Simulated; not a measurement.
Initial-state core-level shifts of the lawrencium ion Lr2+ when its valence configuration changes from [Rn] 5f14 7s1. Method: scalar-relativistic Kohn-Sham, r2SCAN, spin-polarised, spherical densities, finite nucleus; open shells are filled with parallel spins first (spin-orbit coupling, left out, can overturn this in heavy ions); meta-GGA in the generalised Kohn-Sham scheme; Fermi nuclear charge, rms radius 5.95 fm (estimated from 0.836 A^(1/3) + 0.57 fm); computed with a radial shooting solver on a logarithmic mesh with Libxc functionals. Shifts are changes of the shell-averaged eigenvalues in eV (positive: less bound); the change of the density at the nucleus, which sets a Mossbauer isomer shift, is in e/bohr^3, on a base of 1.781e+07.

| valence | 3s | 3d | 5p | 6s | density at nucleus |
|---|---|---|---|---|---|
| 5f13.5 7s1 7p0.5 | -5.331 | -5.333 | -5.164 | -4.088 | +154 |
| 5f13 7s1 7p1 | -10.767 | -10.770 | -10.388 | -8.135 | +333 |
| 5f14 6d0.5 7s0.5 | +0.804 | +0.806 | +0.811 | +0.857 | -300 |
| 5f14 7p1 | -1.836 | -1.836 | -1.844 | -1.874 | -583 |
| 5f12 6d2.5 7s0.5 | -13.410 | -13.402 | -12.508 | -7.636 | +272 |
| 5f12 6d2 7s1 | -14.413 | -14.408 | -13.506 | -8.647 | +656 |
| 5f13.5 6d0.5 7s1 | -3.542 | -3.541 | -3.369 | -2.252 | +154 |
| 5f12 7p3 | -23.638 | -23.643 | -22.691 | -17.799 | +9 |
| 5f14 6d1 | +1.619 | +1.623 | +1.633 | +1.722 | -605 |

Timing: 10 timed runs behind this took 0.35 to 0.4 s of wall time each (median 0.38 s), on one thread (processor not recorded).
